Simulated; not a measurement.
Results of a calculation; reference values are marked as such.
Question: These are the eigenvalues of the occupied orbitals of an atom or ion with whole-number occupations (eV). Level of theory: Dirac Kohn-Sham, PBEsol, spin-unpolarised, spherical densities, point nucleus (a radial shooting solver on a logarithmic mesh with Libxc functionals).

| orbital | eigenvalue |
|---|---|
| 1s1/2 | -153803.2 |
| 2s1/2 | -30046.96 |
| 2p1/2 | -29050.43 |
| 2p3/2 | -22207.66 |
| 3s1/2 | -7845.946 |
| 3p1/2 | -7398.156 |
| 3p3/2 | -5775.122 |
| 3d3/2 | -5109.049 |
| 3d5/2 | -4805.685 |
| 4s1/2 | -2125.931 |
| 4p1/2 | -1918.804 |
| 4p3/2 | -1472.274 |
| 4d3/2 | -1157.069 |
| 4d5/2 | -1079.508 |
| 4f5/2 | -664.0306 |
| 4f7/2 | -642.1068 |
| 5s1/2 | -499.6895 |
| 5p1/2 | -413.0746 |
| 5p3/2 | -294.1921 |
| 5d3/2 | -170.5080 |
| 5d5/2 | -153.1739 |
| 6s1/2 | -73.7569 |
| 6p1/2 | -47.4845 |
| 6p3/2 | -28.8915 |
| 5f5/2 | -16.0386 |
| 5f7/2 | -13.3833 |
| 7s1/2 | -6.8088 |
| 7p1/2 | -2.9098 |

Which element is it, and in what charge state? The configuration may be excited. Open shells, if any, fill j = l - 1/2 first.

Answer: Z = 103, lawrencium, charge 0: Lr in [Rn] 5f14 7s1 7p2. The list shows which subshells hold electrons but not how many an open one holds; the 1s level, -5652.2 hartree, gives Z - s = 106.3 by -(Z - s)^2/2, which with screening and relativity narrows Z to a few neighbours, and the depths of the outer levels then fix element, charge and occupations together.

Time and hardware: the calculation behind this needed 0.27 s (wall time) on one thread (processor not recorded).
